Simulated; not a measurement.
A set of 12 reactions (substitution), with CCSD(T)/CBS values in kJ/mol:

```
                                                                                         reaction     ΔE
                                                        `FC(Cl)(Br)I` + HCl → `FC(Cl)(Cl)I` + HBr    3.1
                                                   `CCCCO` + `OB(O)[TeH]` → `CC[Te]B(O)O` + `CCO`  -14.8
                  `[CH3][Al]1[CH2][S]1` + `C[O][SnH2][SH]` → `C[O][SnH2][S]C` + `[CH2]1[AlH][S]1`   62.8
                                                           `CCSC(C)C` + CH₃SH → `CSC(C)C` + `CCS`   -2.5
                                             `CN(C)C` + `[F][GaH][SeH]` → `C[Se][GaH][F]` + `CNC`  -10.3
`C[Si](O)(O)[SiH3]` + `[OH][Ti]([SH])([Cl])[Cl]` → `C[O][Ti]([SH])([Cl])[Cl]` + `O[SiH](O)[SiH3]`   75.7
                                      `C/C=C\C[SiH3]` + `FC1(S)CO1` → `CSC1(F)CO1` + `C=CC[SiH3]`    4.6
            `C[O][SnH]([CH3])[SH]` + `[OH][Mg][O][SiH3]` → `C[O][Mg][O][SiH3]` + `C[O][SnH2][SH]`  106.3
                                                                `OC=[Se]` + H–F → `FC=[Se]` + H₂O   27.2
                                                             `Cc1ccsc1` + HCl → `Clc1ccsc1` + CH₄   25.4
                                                        `C/C=C(\F)CS` + H–F → `C/C=C(\F)CF` + H₂S   45.3
                                                        `FCOCS` + `O[SiH3]` → `[SiH3]OCS` + `OCF`    9.8
```

Gas-phase electronic energies from the program, PBE0-D4/def2-TZVP geometries. CBS: MP2 limit from def2 TZ/QZ plus the TZ coupled-cluster correction, frozen cores. This one scheme is used for every species. Double bonds are as drawn, so ΔE can hold a change between cis and trans. DFT in def2-TZVPP. B3LYP here is the variant with VWN-RPA as its local correlation; programs differ in this. Elements past krypton have def2 core potentials. For Br, Ga, I, Mg, Se, Sn, Te, Ti outer-core shells are correlated without core-valence functions, which leaves a few kJ/mol of doubt a bond. Scalar relativity is left out up to krypton. One conformer a species, not always the lowest.

Problem. Give the mean, mean absolute and largest difference (level minus CCSD(T)/CBS, kJ/mol) for: r2SCAN-D4, B3LYP-D4, ωB97X-V, B2PLYP, r2SCAN, PBE0, HF/def2-TZVPP, MP2/def2-TZVPP, SCS-MP2/def2-TZVPP, CCSD(T)/def2-TZVPP, SCS-MP2/def2-QZVPP, HF/CBS(def2), MP2/CBS(def2), CCSD/CBS(def2). (Best estimate.)

Solution. Computed: 
```tsv
level	mean	mean absolute	largest
r2SCAN-D4	-1.7	3.7	-12.3
B3LYP-D4	-3.6	4.0	-12.7
ωB97X-V	-2.6	4.4	-15.7
B2PLYP	-2.9	4.0	-12.5
r2SCAN	-2.0	4.1	-13.8
PBE0	-1.8	4.5	-13.3
HF/def2-TZVPP	-5.1	9.2	-32.1
MP2/def2-TZVPP	1.6	2.9	7.3
SCS-MP2/def2-TZVPP	-1.1	1.9	-9.3
CCSD(T)/def2-TZVPP	-0.4	2.4	-6.2
SCS-MP2/def2-QZVPP	-0.8	1.3	-5.9
HF/CBS(def2)	-5.1	9.4	-31.8
MP2/CBS(def2)	2.0	3.9	13.6
CCSD/CBS(def2)	0.1	1.5	-4.1
```

The largest T1 diagnostic in the set is 0.026, for `[OH][Ti]([SH])([Cl])[Cl]` (customary mark 0.02).

CCSD(T)/CBS is a level of theory with its own doubt, and the functionals carry their triple-zeta basis error, so these figures describe this set and don't rank the functionals.

Wall-clock times of runs on species here (2 to 18 atoms): PBE0-D4/def2-TZVPP single point (45 runs), 0.15 to 10 s each on 2 to 4 threads, plus one NVIDIA H100 GPU for 7 of the runs; B3LYP-D4/def2-TZVPP single point (45 runs), 0.25 to 13 s each on 2 to 4 threads, plus one NVIDIA H100 GPU for 7 of the runs; wB97X-V/def2-TZVPP single point (45 runs), 0.4 to 13 s each on 2 to 4 threads, plus one NVIDIA H100 GPU for 7 of the runs; MP2/def2-QZVPP single point (36 runs), 3.7 to 46 s each on 2 to 4 threads, plus one NVIDIA H100 GPU for 8 of the runs; PBE0-D4/def2-TZVP relaxation (45 runs), 0.6 s to 2 min each on 2 to 4 threads, plus one NVIDIA H100 GPU for 9 of the runs; PBE0-D4/def2-TZVP vibrational analysis (36 runs), 0.8 s to 4.8 min each on 2 to 4 threads, plus one NVIDIA H100 GPU for one of the runs. They ran on various AMD EPYC, Arm Neoverse and Intel Xeon processors (where recorded). Some hosts and some GPUs were shared with other jobs. The program was a development build.
